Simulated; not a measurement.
```yaml
crystal:
  periodic: [false, false, false]
  atoms:
    - {symbol: In, position_ang: [0.759423, 1.141945, -0.683440]}
    - {symbol: H, position_ang: [1.606539, 1.325972, -0.852605]}
    - {symbol: H, position_ang: [-0.329901, 1.295890, -1.030958]}
    - {symbol: O, position_ang: [0.871484, -0.017488, 0.089119]}
    - {symbol: C, position_ang: [0.202200, -0.548478, 0.455257]}
    - {symbol: C, position_ang: [-0.805989, -0.423507, 0.165269]}
    - {symbol: H, position_ang: [0.322649, -1.357504, 0.212123]}
    - {symbol: H, position_ang: [0.260963, -0.660649, 1.230264]}
    - {symbol: H, position_ang: [-1.288611, -0.810507, 0.492854]}
    - {symbol: H, position_ang: [-1.019187, 0.271780, 0.453705]}
    - {symbol: H, position_ang: [-0.901095, -0.427933, -0.491994]}
basis:
  gaussian: {orbitals: STO-3G}
hamiltonian: {xc: {name: HF}}
correlation: {method: rpa}
scf: {omitted_lower_state_checks: [starts]}
```

```sh
$ dft run in.yaml --threads 4 --pin off --events-out ev --progress --plain --max-ram 3916MiB
```

Shortened log:

```
Functional definition: HF
691 factors; integrals over basis functions are off by at most 6.1e-5 eV
mean field evaluation 1: about -158712.3359 eV, gradient 2.1e1 eV
mean field evaluation 2: about -158712.6066 eV, gradient 2.1e1 eV
mean field evaluation 4: about -158713.6637 eV, gradient 8.6e-1 eV
mean field evaluation 8: about -158713.6679 eV, gradient 9.9e-7 eV
mean field -158713.66789106 eV, -5832.6197150085 hartree, gradient 9.9e-7 eV, S^2 0.000000; 0 other end points of the search recorded, 0 dependent functions left out
21 core orbitals not correlated: weight in the atoms' cores, before any rotation towards them, 0.998 or more for the frozen orbitals, at most 0.002 for the correlated occupied ones
reference -158713.66789106 eV, -5832.6197150085 hartree; 17, 17 occupied and 11, 11 virtual orbitals, 691 factors
Total energy: -158718.59477048 eV, -5832.8007744876 hartree
Checks for a lower state left out: starts
```

Task: Something in this input is off. What?

Result: The geometry is squeezed to about two thirds of its size. Self-consistency was reached. The result belongs to that input, not to the species as meant.

Run time: the calculation behind this (11 atoms in its input) needed 0.35 s of wall time on 4 threads of Arm Neoverse V2. The host was shared, and the program was a development build.
